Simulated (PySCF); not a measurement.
**Vertical excitation energies**

C4H5F3S.
SMILES: `FC(F)(F)SC1CC1`

Method used: PySCF 2.14.0, density-fitted response routines, TDDFT CAM-B3LYP/def2-SVPD, vertical, gas phase, core orbitals frozen in the response. One conformer (not necessarily the lowest) at the PBE0-D3(BJ)/def2-SVP geometry, without solvent, vibrations or thermal averaging. Torsions of this conformer, `[F:1][C:2]([F:3])([F:4])[S:5][CH:6]1[CH2:7][CH2:8]1`: F1–C2–S5–C6 66°, C2–S5–C6–C7 -73°.

| state | E (eV) | E (hartree) | f | main configurations (H = HOMO, L = LUMO) |
| --- | --- | --- | --- | --- |
| S1 | 5.75 | 0.2113 | 0.0004 | H→L (83%) |
| S2 | 7.35 | 0.2702 | 0.038 | H→L+1 (40%), H→L+2 (39%), H→L+3 (9%) |
| S3 | 7.52 | 0.2763 | 0.014 | H→L+1 (41%), H→L+2 (39%), H→L+5 (11%) |
| S4 | 7.74 | 0.2844 | 0.037 | H→L+3 (58%), H→L+5 (14%), H→L+2 (14%) |
| S5 | 7.98 | 0.2933 | 0.069 | H-1→L (76%) |
| S6 | 8.18 | 0.3006 | 0.0034 | H→L+4 (67%), H→L (8%) |
| S7 | 8.22 | 0.3021 | 0.0081 | H→L+3 (22%), H→L+6 (22%), H→L+5 (22%) |
| S8 | 8.58 | 0.3152 | 0.022 | H→L+6 (25%), H→L+5 (22%), H→L+8 (13%) |
| S9 | 8.60 | 0.3161 | 0.021 | H-2→L (61%), H-1→L+1 (13%) |
| S10 | 8.70 | 0.3199 | 0.013 | H-1→L+1 (53%), H-2→L (10%) |

Triplets, Tamm–Dancoff:

```json
{"state": "T1", "E (eV)": "5.22", "λ (nm)": "237.6", "main configurations (H = HOMO, L = LUMO)": "H→L (77%)"}
{"state": "T2", "E (eV)": "6.56", "λ (nm)": "189.0", "main configurations (H = HOMO, L = LUMO)": "H→L+2 (34%), H→L+5 (30%), H→L+3 (9%)"}
{"state": "T3", "E (eV)": "7.02", "λ (nm)": "176.7", "main configurations (H = HOMO, L = LUMO)": "H-1→L (60%), H-3→L (8%)"}
{"state": "T4", "E (eV)": "7.24", "λ (nm)": "171.2", "main configurations (H = HOMO, L = LUMO)": "H→L+1 (71%)"}
```

The lowest singlet lies at 5.75 eV (216 nm, ultraviolet) and is dark (f under 0.0005); its leading configuration is HOMO→LUMO (83%). The strongest level in the table is S5 at 7.98 eV (155 nm, f = 0.069). Löwdin shares by element: HOMO sulfur 65%, carbon 23% or more; LUMO sulfur 56%, carbon 22% or more (atoms not listed hold the other 21%). Of the 10 states listed, 7 reach f = 0.01 and 1 stays under 0.0005. The oscillator strengths of these states sum to 0.225; summed over the whole spectrum of an exact calculation they would give the number of electrons, 72 (Thomas–Reiche–Kuhn). Orbital energies (eV): HOMO-3 -11.83, HOMO-2 -10.91, HOMO-1 -10.39, HOMO -8.87, LUMO 0.96, LUMO+1 1.38, LUMO+2 1.55. All these states lie below the vertical ionisation energy of 9.77 eV (ΔSCF). The window holds the lowest 10 singlets.

Cost: the TDDFT CAM-B3LYP/def2-SVPD run behind this (13 atoms in its input) needed 83 s on one thread (processor not recorded).
